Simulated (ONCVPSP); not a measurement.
**Building the ONCV potential for palladium (Pd) (PBE, scalar-relativistic).**

```json
{
 "Element": "Pd (Z = 46)",
 "Generator": "ONCVPSP 4.0.1",
 "Type": "optimised norm-conserving Vanderbilt (ONCV)",
 "Functional": "PBE",
 "Relativity": "scalar-relativistic",
 "Frozen core": "[Ar] 3d10",
 "Valence charge": "18",
 "Reference configuration": "4s2 4p6 4d10",
 "Partial waves": "4s: rc 1.55 bohr, ncon 3, nbas 8, qcut 9.5 1/bohr, 2 projectors, debl 3.1 Ha; 4p: rc 1.30 bohr, ncon 3, nbas 7, qcut 13.3 1/bohr, 3 projectors, debl 3.2 Ha; 4d: rc 2.00 bohr, ncon 4, nbas 9, qcut 7.6 1/bohr, 2 projectors, debl 3.2 Ha",
 "Local potential": "polynomial inside 0.85 bohr (lpopt 5, dvloc0 0 Ha)",
 "Core correction": "polynomial model core, fcfact 0.2"
}
```

In the s channel the program set the typed energies aside and used -3.136, 0.250 Ha.

All-electron outer shells of the reference configuration (PBE, scalar-relativistic, ld1.x):

```
shell  level (eV)  outermost node (bohr)  outermost maximum (bohr)
   4s      -85.33                   0.45                      0.85
   4p      -51.20                   0.46                      0.91
   4d       -4.05                   0.45                      1.10
```

**Question.** Estimate the cutoffs (Ha) at which the residual kinetic energy of the hardest occupied pseudo-wave falls to 1 and 0.1 mHa per electron.

**Answer.** 53 Ha and 63 Ha.

**Question.** Does the potential have ghost states?

**Answer.** No bound ghost flagged; GHOST(+) flagged for s at 88.6 eV.

**Question.** Which valence shell sets the plane-wave cutoff?

**Answer.** 4p: 53 Ha for 1 mHa per electron, against 28 Ha for 4s.

Its largest configuration-test error is -90 meV (4s2 4p5 4d10). 1 of 4 tests not solved or not reliable.

Timing: the ONCVPSP run behind this took 4 s of wall time on one thread (processor not recorded).
